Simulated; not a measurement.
Two structures of C$_{2}$H$_{8}$AlN, closed shell, reached by relaxing down either side of one saddle point (PBE0-D4/def2-TZVP). Energies are electronic, without zero-point energy. Computed with an electronic-structure code (basis: def2-TZVPP and def2-QZVPP); correlated methods freeze the cores. Extrapolation: Hartree–Fock as exp(−7.88 √X), correlation as X^−2.97. First:

Al1  (-0.684, 0.527, -0.050)
N2  (0.560, -0.734, -0.121)
C3  (0.519, -1.993, -0.832)
C4  (-0.365, 2.145, 0.991)
H5  (-0.402, 3.035, 0.355)
H6  (-2.013, 0.238, -0.871)
H7  (1.428, -0.613, 0.379)
H8  (-0.433, -2.089, -1.359)
H9  (1.314, -2.077, -1.582)
H10  (0.605, -2.857, -0.160)
H11  (-1.135, 2.278, 1.757)
H12  (0.606, 2.139, 1.494)
(Å)

Second:

Al1  (-1.085, 0.353, 0.778)
N2  (0.646, -0.548, 0.234)
C3  (0.605, -1.268, -1.052)
C4  (-0.781, 2.125, 0.680)
H5  (1.292, 0.236, 0.182)
H6  (-2.088, -0.848, 1.036)
H7  (0.995, -1.163, 0.963)
H8  (0.288, -0.572, -1.827)
H9  (1.577, -1.690, -1.317)
H10  (-0.131, -2.069, -0.986)
H11  (-1.507, 2.903, 0.901)
H12  (0.190, 2.540, 0.408)
(Å)

Which bonds change from the first to the second?

C₂H₈AlN ([CH3][NH][AlH][CH3]) → CH₃Al ([CH2][AlH]) + CH₅N ([CH3][NH2]) (still joined by a long Al–N bond); bonds formed: N2–H5; bonds broken: C4–H5; bonds weakened to dative contacts: Al1–N2.

Give the saddle point's structure and its height above each. (To be estimated.)

By the calculation: 71.18 kcal/mol above the first and 19.63 kcal/mol above the second (CCSD(T) at an estimated basis limit (MP2 extrapolated from triple and quadruple zeta, plus CCSD(T) − MP2 in triple zeta)).
Al1  (-1.157, 0.192, 0.877)
N2  (0.539, -0.528, 0.268)
C3  (0.590, -1.261, -0.990)
C4  (-0.448, 1.878, 0.582)
H5  (0.450, 0.713, 0.041)
H6  (-2.410, -0.778, 0.868)
H7  (1.265, -0.831, 0.905)
H8  (-0.072, -0.770, -1.712)
H9  (1.597, -1.260, -1.417)
H10  (0.255, -2.296, -0.887)
H11  (-1.009, 2.756, 0.262)
H12  (0.402, 2.184, 1.202)
(Å)

The T1 diagnostic stays at or below 0.015. The restricted Hartree–Fock reference is unstable towards an unrestricted one at one or more of these structures.

Labels in which every atom is bracketed show which atoms are joined, not bond orders.

For scale, one of the runs: CCSD(T)/def2-TZVPP, 247 basis functions, launched by `dft run in.yaml --threads 4 --pin off --events-out ev --progress --plain --max-ram 9574MiB`. Hardware: 4 CPU threads of an Intel Xeon, shared host. Wall time 110 s; peak host memory 5 GiB.
